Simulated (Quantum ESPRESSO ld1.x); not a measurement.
The uranium ion U50+, configuration [Kr] 4d6 (the NIST ground configuration). Calculated with ld1.x of Quantum ESPRESSO 7.5: scalar-relativistic Kohn-Sham, LDA (Slater exchange, Perdew-Zunger correlation), spin-polarised, spherical densities, point nucleus; open shells are filled with parallel spins first.

Unscreened Slater integrals over Kohn-Sham orbitals (eV). They are taken over the spin-up orbitals.

integral,value
"F0(4d,4d)",78.456
"F2(4d,4d)",39.865
"F4(4d,4d)",27.184
"F0(4d,4p)",78.125
"F2(4d,4p)",39.858
"G1(4d,4p)",49.401
"G3(4d,4p)",31.714
"F0(4d,4s)",80.031
"G2(4d,4s)",39.807
"F0(4d,3d)",100.33
"F2(4d,3d)",30.168
"F4(4d,3d)",15.263
"G0(4d,3d)",9.4829
"G2(4d,3d)",12.247
"G4(4d,3d)",9.7006
"F0(4p,4p)",78.043
"F2(4p,4p)",40.480
"F0(4p,4s)",79.880
"G1(4p,4s)",53.434
"F0(4p,3d)",98.847
"F2(4p,3d)",28.654
"G1(4p,3d)",9.2201
"G3(4p,3d)",9.3740
"F0(4s,4s)",81.949
"F0(4s,3d)",102.42
"G2(4s,3d)",10.006
"F0(3d,3d)",180.68
"F2(3d,3d)",92.535
"F4(3d,3d)",59.649

Derived for the open shells (J is the average intra-shell exchange parameter used in DFT+U). 4d: Racah B = F2/49 - 5 F4/441 = 0.5054 eV, C = 35 F4/441 = 2.157 eV, C/B = 4.27, F4/F2 = 0.682, J = (F2 + F4)/14 = 4.789 eV.

Time and hardware: the calculation behind this took 0.76 s of wall time on one thread (processor not recorded).
